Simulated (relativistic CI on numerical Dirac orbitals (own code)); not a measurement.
**What each ingredient does to the levels of Ts50+**

Base calculation: Dirac-Coulomb-Breit CI, KLI orbitals optimised for each configuration, model QED, unscaled Slater integrals.

Configuration list (outside the closed core [Kr] 4d10): 4f¹⁴5s²5p⁵, 4f¹⁴5s²5p⁴5d, 4f¹⁴5s5p⁶, 4f¹⁴5s²5p⁴5f, 4f¹⁴5s5p⁵5d, 4f¹⁴5s²5p⁴5g, 4f¹⁴5s5p⁵5f, 4f¹⁴5s²5p³5d5f, 4f¹⁴5s²5p⁴6s, 4f¹⁴5s5p⁵5g, 4f¹³5s²5p⁶, 4f¹⁴5s5p⁴5d², 4f¹⁴5p⁶5d, 4f¹⁴5s²5p⁴6p, 4f¹⁴5s²5p³5f6s, 4f¹⁴5p⁶5f, 4f¹⁴5s5p⁴5d6s, 4f¹⁴5s²5p⁴6d, 4f¹⁴5s5p⁵6s, 4f¹⁴5p⁶6s, 4f¹⁴5s²5p³5f5g, 4f¹³5s²5p⁵5d, 4f¹⁴5s5p⁴5d5g, 4f¹⁴5p⁵5d², 4f¹⁴5p⁴5d³, 4f¹⁴5p⁴5d²5f, 4f¹⁴5p⁴5d²5g, 4f¹⁴5s²5p³5d6s, 4f¹⁴5s²5p²5d²6s, 4f¹⁴5s²5p²5d5f6s, 4f¹⁴5s5p³5d²6s, 4f¹⁴5s²5p²5d5g6s, 4f¹⁴5s5p³5d5f6s, 4f¹⁴5s²5p³6s², 4f¹⁴5s²5p²5d6s², 4f¹⁴5s²5p²5f6s², 4f¹⁴5s5p³5d6s², 4f¹⁴5s²5p²5g6s², 4f¹⁴5s5p³5f6s². Double excitations out of closed p, d and f shells are left out; levels of such configurations are missing from the list, as are those of other unlisted configurations, and high levels can miss mixing partners. These lack a partner that the ground configuration has and come out too high: 4f¹⁴5s²5p⁴6s, 4f¹³5s²5p⁶, 4f¹⁴5s²5p⁴6p, 4f¹⁴5s²5p⁴6d, 4f¹³5s²5p⁵5d.

The lowest level and the first level of each name with at least 55 % of one term (blank where a level has no safe partner in the second run):

| Level | Base (eV) | Shift (eV) |
| --- | --- | --- |
| 4f¹⁴5s²5p⁵ ²P°3/2 | 0.000 | 0.000 |
| 4f¹⁴5s²5p⁴5d ²D3/2 | 192.567 |  |
| 4f¹⁴5s²5p⁴5d ⁴F9/2 | 236.742 | +0.899 |
| 4f¹⁴5s²5p⁴5d ²P1/2 | 241.474 | +2.095 |
| 4f¹⁴5s²5p⁴5d ²D5/2 | 249.386 | +1.211 |
| 4f¹⁴5s²5p⁵ ²P°1/2 | 357.737 | +0.736 |
| 4f¹⁴5s²5p⁴5f ⁴D°1/2 | 477.843 | -0.359 |
| 4f¹⁴5s5p⁶ ²S1/2 | 486.498 | +7.792 |
| 4f¹⁴5s²5p⁴5f ⁴G°11/2 | 491.714 | -0.713 |
| 4f¹⁴5s²5p⁴5f ²F°7/2 | 499.736 | -0.593 |
| 4f¹⁴5s²5p⁴5d ⁴D1/2 | 532.281 | +1.471 |
| 4f¹⁴5s²5p⁴5d ²G7/2 | 540.891 | +2.131 |
| 4f¹⁴5s²5p⁴6s ⁴P5/2 | 595.252 | +2.092 |
| 4f¹⁴5s²5p⁴5d ²G9/2 | 596.264 | +1.896 |

At this charge energies of transitions that change n are usually good to better than 1 %, and those within a shell (Δn = 0) to a few per cent.

One thing was changed in a second run, which moved the levels as shown. Which?
A. QED terms removed
B. Breit term removed
C. one mean potential for all configurations
D. configuration mixing switched off

D. Configuration mixing switched off. Without mixing, levels that were pushed by configurations of the same parity and J return to their single-configuration places.

LS names give the leading component of a level, which can be under half, so a name can repeat, a term be missing and a line seem to break the LS rules.

Of two timed runs behind this, the shorter took 7.4 s of wall time and the longer 8 s, on one thread of Intel Xeon 6975P-C (Granite Rapids). The hosts were shared with other jobs, which can slow a run.
